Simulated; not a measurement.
An input meant for the cluster Be₃S₃ (charge 0, singlet; atoms displaced at random, 0.03 Å in each coordinate).

```yaml
crystal:
  periodic: [false, false, false]
  atoms:
    - {symbol: Be, position_ang: [2.676313, 0.087178, -0.271150]}
    - {symbol: Be, position_ang: [-1.371165, -2.289801, 0.109991]}
    - {symbol: Be, position_ang: [-1.417832, 2.316499, 0.023540]}
    - {symbol: S, position_ang: [2.091037, -3.558535, -0.042243]}
    - {symbol: S, position_ang: [2.101434, 3.620474, -0.156358]}
    - {symbol: S, position_ang: [-4.046815, -0.066345, 0.352420]}
basis:
  gaussian: {orbitals: def2-SVPD}
hamiltonian: {xc: {name: HSE06}}
scf: {omitted_lower_state_checks: [starts]}
output: {forces: true}
```

```sh
$ dft run in.yaml --threads 2 --pin off --events-out ev --progress --plain --max-ram 4352MiB
```

It prints (some lines left out):

```
Functional definition: HSE06
1197 factors; integrals over basis functions are off by at most 1.9e-4 eV
177 factors; integrals over basis functions are off by at most 9.5e-6 eV
mean field evaluation 1: about -33631.9858 eV, gradient 7.1e1 eV
mean field evaluation 2: about -32996.3643 eV, gradient 2.6e2 eV
mean field evaluation 4: about -33510.9719 eV, gradient 1.4e2 eV
mean field evaluation 8: about -33668.4215 eV, gradient 4.2e0 eV
mean field evaluation 16: about -33668.8376 eV, gradient 4.1e-5 eV
mean field -33668.83755649 eV, -1237.3069586432 hartree, gradient 4.1e-5 eV, S^2 0.000000; 0 other end points of the search recorded, 0 dependent functions left out
reference -33668.83761794 eV, -1237.3069609014 hartree; 30, 30 occupied and 87, 87 virtual orbitals, 1197 factors
Total energy: -33668.83761794 eV, -1237.3069609014 hartree
Atom 0 at     2.676313     0.087178    -0.271150 Å, force    -0.377367     0.120297     0.121004 eV/Å
Atom 1 at    -1.371165    -2.289801     0.109991 Å, force     0.053615     0.479840     0.055890 eV/Å
Atom 2 at    -1.417832     2.316499     0.023540 Å, force     0.077466    -0.474039     0.073311 eV/Å
Atom 3 at     2.091037    -3.558535    -0.042243 Å, force    -0.937534     1.528295    -0.030715 eV/Å
Atom 4 at     2.101434     3.620474    -0.156358 Å, force    -0.803250    -1.611321     0.001342 eV/Å
Atom 5 at    -4.046815    -0.066345     0.352420 Å, force     1.987070    -0.043071    -0.220832 eV/Å
Dipole moment:    -0.086792     0.029191    -0.089466 e Å
Checks for a lower state left out: starts
```

In this input the coordinates are in bohr but typed as ångström. The calculation finished and met its thresholds. The result belongs to that input, not to the species as meant.

HSE06 is defined as in plane-wave codes, on full-range PBE exchange.

A run of the calculation behind this (6 atoms in its input) needed 3.8 s (wall time) on 2 threads of Arm Neoverse V2. The host was shared with other jobs. The program was a development build.
